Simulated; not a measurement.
**Pulling the pair apart**

The pair of H2 (SMILES [H][H], atoms 1–2) and CF4 (SMILES FC(F)(F)F, atoms 3–7), both closed shells, in one local arrangement (a lower one may exist), relaxed at PBE0-D4/def2-TZVP:

```
7
angstrom
H 0.3641 -0.1694 -2.5288
H -0.3469 -0.3948 -2.5048
F 0.4447 -1.0953 0.7300
C -0.0034 0.1127 1.0063
F -0.0211 0.2862 2.3130
F 0.7870 1.0118 0.4551
F -1.2245 0.2487 0.5292
```

CF4 is shifted rigidly along the line between the mean atom positions of the two fragments (negative: closer). Counterpoise interaction energies in kcal/mol. Computed with an electronic-structure code (basis: def2-TZVPPD); correlated methods freeze the cores. B3LYP uses VWN-RPA correlation.

| shift (Å) | HF | B3LYP-D4 | PBE-D4 |
| --- | --- | --- | --- |
| -0.36 | 0.60 | -0.03 | -0.30 |
| -0.18 | 0.29 | -0.17 | -0.43 |
| 0.00 | 0.13 | -0.21 | -0.46 |
| 0.18 | 0.05 | -0.20 | -0.43 |
| 0.43 | 0.00 | -0.17 | -0.36 |
| 0.89 | -0.02 | -0.11 | -0.21 |
| 1.78 | -0.01 | -0.07 | -0.08 |
| 3.56 | 0.00 | -0.05 | -0.03 |

(1) What does CCSD(T) give at these shifts? (Judge from chemistry; the value comes from the calculation.)

The T1 diagnostic stays at or below 0.012.

Answers

(1) Computed: -0.16, -0.27, -0.29, -0.26, -0.21, -0.12, -0.04, -0.01 kcal/mol. For zero shift, CCSD(T) at an estimated basis limit (MP2 extrapolated from triple and quadruple zeta, plus CCSD(T) − MP2 in triple zeta) gives -0.33 kcal/mol. These are counterpoise interaction energies, counted from the two frozen fragments.

For scale, one of the runs: CCSD(T)/def2-TZVPPD, 231 basis functions, launched by `dft run in.yaml --threads 4 --pin off --events-out ev --progress --plain --max-ram 9574MiB`. Hardware: 4 CPU threads of an AMD EPYC 9R45, shared host. Wall time 47 s; peak host memory 4.7 GiB.
